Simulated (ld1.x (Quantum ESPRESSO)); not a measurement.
# PBE RRKJ dataset for Br (Z = 35), scalar-relativistic all-electron reference.

Br (Z = 35), norm-conserving RRKJ (Kleinman–Bylander form), made with ld1.x (Quantum ESPRESSO) 7.5 (PBE, scalar-relativistic). Core [Ne] 3s2, reference 3p6 3d10 4s2 4p4.5 (charge +0.5). Waves: 4s (bound): rc 1.35 bohr; 3p (bound): rc 0.70 bohr; 3d (bound): rc 0.55 bohr. Local part: all-electron potential smoothed inside 0.95 bohr (lloc = -2). Core correction: Bessel-smoothed model core, default radius (core density twice the valence density).

Occupied shells without a wave of their own: 4p. They enter only through the test configuration that unscreens the potential, and ld1.x also counts them in the model core charge.

All-electron outer shells of the reference configuration (PBE, scalar-relativistic, ld1.x):

```json
{"shell": "3s", "level (eV)": "-243.45", "outermost node (bohr)": "0.23", "outermost maximum (bohr)": "0.48"}
{"shell": "3p", "level (eV)": "-178.86", "outermost node (bohr)": "0.21", "outermost maximum (bohr)": "0.48"}
{"shell": "3d", "level (eV)": "-72.09", "outermost node (bohr)": "–", "outermost maximum (bohr)": "0.43"}
{"shell": "4s", "level (eV)": "-25.09", "outermost node (bohr)": "0.67", "outermost maximum (bohr)": "1.41"}
{"shell": "4p", "level (eV)": "-12.50", "outermost node (bohr)": "0.70", "outermost maximum (bohr)": "1.64"}
```

(1) Is a potential produced?

Answers

(1) No. ld1.x (Quantum ESPRESSO) 7.5 stopped with "compute_phi: phi has nodes before r_c": the RRKJ expansion in Bessel functions gave a pseudo-wave with a node inside its radius. Before that it printed "This function has    1 nodes for 0 < r <    1.343".

Cost: the calculation behind this lasted 0.12 s of wall time on one thread (processor not recorded).
